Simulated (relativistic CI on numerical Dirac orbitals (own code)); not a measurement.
## Bk4+ (5f7) in a crystal field

Calculated by Dirac-Coulomb-Breit CI, orbitals from a KLI potential per configuration, model QED (radiative potential, 1s self-energy scaled to tabulated hydrogen-like ionisation energies), valence Slater integrals scaled by 0.75, one configuration in a parametric crystal field (own radial code).

Field parameters in Wybourne normalisation. The field is a parameter set, without covalency.

S is read from ⟨S²⟩ = S(S + 1).

Powder χT (cm³ K mol⁻¹) by Van Vleck's formula, with temperature-independent terms:

```tsv
Field	2 K	5 K	10 K	20 K	50 K	100 K	200 K	300 K
C2v, B20 = -1570, B22 = 850, B40 = -1020, B42 = -1840, B44 = 2350, B60 = 2700, B62 = -530, B64 = -940, B66 = -1170 cm⁻¹	5.64	6.12	6.43	6.62	6.94	7.08	7.13	7.14
D4h, B20 = -1770, B40 = -4020, B44 = -2500, B60 = 360, B64 = -580 cm⁻¹	4.03	4.61	5.41	6.22	6.88	7.07	7.13	7.14
```

(1) For D4h, B20 = -1770, B40 = -4020, B44 = -2500, B60 = 360, B64 = -580 cm⁻¹: what effective moment follows at 300 K?

Answers

(1) μ_eff = √(8χT) = 7.56 μB. The LS value g√(J(J + 1)) of the free ion's ⁸S°7/2 level is 7.94 μB. The level holds only 72 % of that term, so intermediate coupling accounts for much of any difference.
